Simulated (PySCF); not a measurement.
## Quadrupole couplings in SMILES CC#[N]->[Au][SH], C2H4AuNS

Cartesian coordinates in Å; atom numbers follow the order of the lines, from 1:
```xyz
9

Au    0.122    0.038   -2.238
N     0.145    0.040   -0.213
C     0.148    0.045    0.940
C     0.153    0.050    2.387
H     1.064    0.546    2.754
H     0.130   -0.981    2.768
H    -0.725    0.593    2.765
S     0.164    0.066   -4.506
H    -1.068   -0.466   -4.683
```

Calculated values (PySCF integrals, density fitting): field gradients with picture change, PBE0/pcSseg-1 (x2c-TZVPall-2c with s functions decontracted on Au), spin–orbit X2C-1e with SNSO screening, no solvent, Gaussian nuclear model, structure from PBE0-D3(BJ)/def2-SVP.

Quadrupole moments (barn): 197Au 0.547, 33S -0.0678, 14N 0.02044. Density functionals give field gradients at transition metals only roughly, most of all for d10 centres.

Task: Give Vzz, the asymmetry η and eQq/h.

Result: 
```csv
nucleus,atoms,Vzz (au),η,eQq/h (MHz)
197Au,Au1,-5.190,0.39,-667.0
33S,S8,-2.154,0.68,34.3
14N,N2,-0.481,0.01,-2.31
```

Task: Where would the pure NQR of 197Au at Au1 lie?

Result: I = 3/2: ν = ½|eQq/h|(1 + η²/3)^½ = 342 MHz, an estimate for the free molecule; solids mostly lie some per cent lower.

Task: What do the heavy atoms' gradients become without picture change?

Result: 
| atoms | with picture change | without |
| --- | --- | --- |
| Au1 | -5.190 | -7.993 |

Vzz in au. Without picture change the untransformed operator acts on decoupled orbitals, whose amplitude near the nucleus is too large.

Cost: the PySCF run behind this (9 atoms in its input) took 2.8 min of wall time on one thread of Intel Xeon 6975P-C, with a peak memory of 1.5 GiB. The host was shared with other jobs, which can slow a run.
